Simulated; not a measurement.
**A rate constant, worked out**

An elementary step of SiNH₅O₂, singlet (SiNH₅O₂ ([NH2][SiH]([OH])[OH]) → SiH₂O₂ ([OH][Si][OH]) + NH₃ (still joined by a long Si–N bond); Si–N, Si–H broken or loosened, N–H formed or tightened). The start structure is the reactant molecule, and the electronic barrier above it is 3.413 eV by CCSD(T) at an estimated basis limit (MP2 extrapolated from triple and quadruple zeta, plus CCSD(T) − MP2 in triple zeta). Basis: def2-TZVPP and def2-QZVPP; cores frozen in the correlated methods. Extrapolation: Hartree–Fock as exp(−7.88 √X), correlation as X^−2.97. Harmonic wavenumbers at PBE0-D4/def2-TZVP, in cm⁻¹:

Start: 189, 256, 273, 318, 347, 384, 415, 744, 791, 818, 836, 865, 918, 959, 987, 1576, 2227, 3623, 3720, 3904, 3934.

Saddle: 1533i, 139, 182, 253, 299, 345, 353, 572, 662, 691, 781, 848, 869, 910, 1114, 1497, 1876, 3490, 3636, 3839, 3919.

Question: Work out the transition-state-theory rate constant at 500 K from these numbers alone (harmonic vibrations; rotation, path degeneracy and anharmonicity left out), and the Wigner tunnelling factor. Use 1 cm⁻¹ = 1.2398 × 10⁻⁴ eV and k_B = 8.617 × 10⁻⁵ eV/K.

Answer: Zero-point energies, half the sums: start 28084/2 cm⁻¹ = 1.7410 eV; saddle, real modes only, 26275/2 cm⁻¹ = 1.6288 eV.
Barrier with zero-point energy: 3.413 + 1.6288 − 1.7410 = 3.3008 eV.
k_BT = 0.04309 eV, so the barrier is 76.61 k_BT.
Vibrational partition functions from the zero-point level, ln q = −Σ ln(1 − exp(−hν/k_BT)): start 4.590, saddle 5.075.
k = (k_BT/h) exp(ln q‡ − ln q) exp(−E0/k_BT), with log₁₀(k_BT/h in s⁻¹) = 13.02: log₁₀ k = 13.02 + (0.485 − 76.61)/2.3026 = -20.04, so k ≈ 9 × 10^(-21) s⁻¹.
Wigner factor: 1 + (hν‡/k_BT)²/24 = 1 + (4.41)²/24 = 1.81, too large for this simple formula to be trusted. A change of 1 kcal/mol (0.043 eV) in the barrier would change k by a factor of 2.7 at this temperature.

The T1 diagnostic stays at or below 0.015. The restricted Hartree–Fock reference is unstable towards an unrestricted one at one or more of these structures.

Losses and insertions of silylenes and their heavier kin drive the gas-phase chemistry of silicon and germanium vapour deposition.

Labels in which every atom is bracketed show which atoms are joined, not bond orders.

For scale, one of the runs: CCSD(T)/def2-TZVPP, 205 basis functions, launched by `dft run in.yaml --threads 4 --pin off --events-out ev --progress --plain --max-ram 9574MiB`. Time: 48 s of wall clock on 4 CPU threads of an Intel Xeon; the host was shared. Peak host memory: 2.8 GiB.
